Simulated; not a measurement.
The gradient vanishes at this geometry of [BH(NH2)]+.

```xyz
5

B      0.7096     0.0000    -0.3261
H      1.7762     0.0000    -0.8153
N     -0.4899     0.0000     0.2247
H     -1.3554     0.0000    -0.3192
H     -0.6405     0.0000     1.2359
```
Charge +1, spin multiplicity 1.

### Question
Is this stationary point a minimum or a saddle point for frozen-core CCSD(T)/def2-TZVP, restricted as run? Give the evidence from the Hessian.

### Answer
Minimum. Harmonic wavenumbers (cm⁻¹): 564, 662, 744, 924, 1451, 1603 (the lowest ones).
